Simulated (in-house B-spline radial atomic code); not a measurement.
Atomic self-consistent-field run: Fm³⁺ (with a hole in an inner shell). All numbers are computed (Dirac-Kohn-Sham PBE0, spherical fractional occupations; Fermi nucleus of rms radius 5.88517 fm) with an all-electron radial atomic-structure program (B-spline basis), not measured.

In the input, a minus or plus after the letter marks the j = l - 1/2 or j = l + 1/2 subshell.

Command:
```bash
python run_scf.py task.json out
```
Settings (nuclear radius in fm, mass in u):
```
Z                100
configuration    1s2 2s2 2p6 3s2 3p6 3d10 4s2 4p-2 4p+3 4d10 4f14 5s2 5p6 5d10 5f12 6s2 6p6
hamiltonian      dirac
method           pbe0
spin_polarised   False
nucleus          fermi
rms_radius       5.88517
atomic_mass      257.09511
speed_of_light   137.035999084
```

Output (hartree, bohr):
```
 radial grid: 77 intervals, B-splines of order 8, outer radius 51.8919 bohr

 iter        energy (Eh)    residual
    1      -34802.243411    2.27e+00
    2      -34810.828860    8.03e-01
    3      -34826.121641    1.64e-01
    4      -34826.632440    5.70e-02
    5      -34826.691189    3.40e-02
    6      -34826.700127    1.74e-03
    7      -34826.700136    1.29e-03
    8      -34826.700193    1.54e-04
    9      -34826.700193    1.45e-05
   10      -34826.700193    1.24e-06
   11      -34826.700193    5.37e-08

 total energy                    -34826.70019
 kinetic                           44821.6044
 electron-nucleus                 -91779.7165
 Hartree                           12685.7827
 exact exchange                     -134.2920
 exchange-correlation               -420.0788

 first-order corrections (not in the total)
   Gaunt                            57.1271
   retardation                      -5.9458
   frequency dependence             -1.4780
   self-energy                      49.2701
   Uehling                         -14.1118
   Wichmann-Kroll                    0.8191
   recoil                            0.0402

 orbital      occ     eigenvalue          <r>       <r^2>       <1/r>       <r^4>     <1/r^2>       r_max    small
 1s1/2      2.000     -5234.4127    0.0120072 0.000205168     143.413 1.24205e-07     60474.8    0.006922  1.55e-01
 2s1/2      2.000     -1013.8597    0.0494718  0.00297613     37.0239 1.60777e-05     10440.1     0.04253  3.72e-02
 2p1/2      2.000      -981.6407     0.039513  0.00200533     37.0788 8.91332e-06     3463.47     0.02953  3.75e-02
 2p3/2      4.000      -766.6643     0.050887  0.00315976     25.1189 1.96847e-05     869.845     0.03955  3.05e-02
 3s1/2      2.000      -264.9763     0.129352   0.0193259     13.3269 0.000570282     2509.12      0.1207  1.29e-02
 3p1/2      2.000      -249.9641     0.120816   0.0171801     13.2547  0.00047467     871.155       0.111  1.29e-02
 3p3/2      4.000      -199.2122     0.141131   0.0231922     10.0784 0.000843036     222.396      0.1307  1.09e-02
 3d3/2      4.000      -175.6723     0.121102    0.017218     9.97856 0.000522002      126.07     0.09981  1.08e-02
 3d5/2      6.000      -165.9302      0.12694   0.0187904     9.39848 0.000611102     108.729      0.1049  1.03e-02
 4s1/2      2.000       -72.4260     0.278571   0.0877723      5.7279   0.0110101     708.526      0.2673  4.87e-03
 4p1/2      2.000       -65.4525     0.275386   0.0864909     5.62374   0.0109362     244.397      0.2624  4.77e-03
 4p3/2      3.000       -51.4008     0.313563    0.111706     4.54429   0.0180881     63.7738      0.2992  3.99e-03
 4d3/2      4.000       -40.4962     0.306883    0.108453     4.37363   0.0179596     34.9838      0.2857  3.77e-03
 4d5/2      6.000       -37.9893     0.317796    0.116073     4.16958   0.0204953     30.2701      0.2958  3.59e-03
 4f5/2      6.000       -23.4477     0.299879    0.104328     3.93177   0.0187405     18.6069      0.2467  3.25e-03
 4f7/2      8.000       -22.7490     0.305039    0.107796      3.8556   0.0199352     17.8099       0.251  3.17e-03
 5s1/2      2.000       -17.7594     0.564527    0.356488     2.60872    0.177318      197.39      0.5419  1.70e-03
 5p1/2      2.000       -14.8207     0.580644    0.378855     2.50053      0.2037     65.6743      0.5522  1.60e-03
 5p3/2      4.000       -11.1672     0.659985    0.489137      2.0864    0.340455      17.332      0.6246  1.30e-03
 5d3/2      4.000        -6.8282     0.719091    0.587382     1.87065    0.517535     8.54237       0.659  1.08e-03
 5d5/2      6.000        -6.2768     0.746261    0.632596     1.78742    0.601847     7.35743      0.6817  1.02e-03
 5f5/2      5.143        -1.4391      1.01466     1.23956     1.30506     3.04533     2.94056      0.7945  5.79e-04
 5f7/2      6.857        -1.3556       1.0451      1.3193     1.26729     3.49892     2.75562      0.8107  5.51e-04
 6s1/2      2.000        -3.4125      1.23762     1.71143     1.09102     4.20672      40.332       1.133  4.17e-04
 6p1/2      2.000        -2.4957      1.36216     2.08384    0.978927     6.40861     11.7214        1.22  3.42e-04
 6p3/2      4.000        -1.8934      1.60693     2.89876    0.801975     12.4575     2.87289       1.425  2.43e-04
```

Cost of the run: 1.6 s on 1 thread of Arm Neoverse V2, with other jobs on the host.

For the Dirac Hamiltonian the kinetic term is c α·p + (β - 1)c².

Caution: exact exchange at fractional occupations of open shells leaves self-interaction of up to several eV.
